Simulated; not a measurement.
Someone meant to run SVWN5/3-21G run with an electronic-structure code on CBrF2, charge +1, singlet, at a GFN2-xTB geometry (a state made from the parent by changing its charge).

Here is a job for the program.
Input:
```yaml
crystal:
  periodic: [false, false, false]
  atoms:
    - {symbol: F, position_ang: [-1.55699791, -1.01206517, 0.07374414]}
    - {symbol: C, position_ang: [-0.85015423, 0.02709998, 0.00640006]}
    - {symbol: F, position_ang: [-1.49079797, 1.10534875, -0.09839782]}
    - {symbol: Br, position_ang: [0.92945966, -0.02863292, 0.00524237]}
basis:
  gaussian:
    orbitals: 3-21G.json
hamiltonian:
  xc: {name: SVWN5}
total_charge: 1
magnetization: {spin_polarized: true, initial_magnetization: 1}
```
The basis file holds 3-21G in the JSON format of the Basis Set Exchange.

It wrote (shortened):

```
Error: a molecule whose nuclei and cores have a total charge of 59 cannot have a net charge of 1 together with 1 unpaired electrons
```

Question: Why isn't this the intended calculation, and what should change?

Answer: initial_magnetization was given the multiplicity, not the unpaired electrons. The program stops before any SCF cycle: `Error: a molecule whose nuclei and cores have a total charge of 59 cannot have a net charge of 1 together with 1 unpaired electrons`. Mend: 0.
```diff
 total_charge: 1
-magnetization: {spin_polarized: true, initial_magnetization: 1}
```
The mended run converges to -2792.75438 Eh.
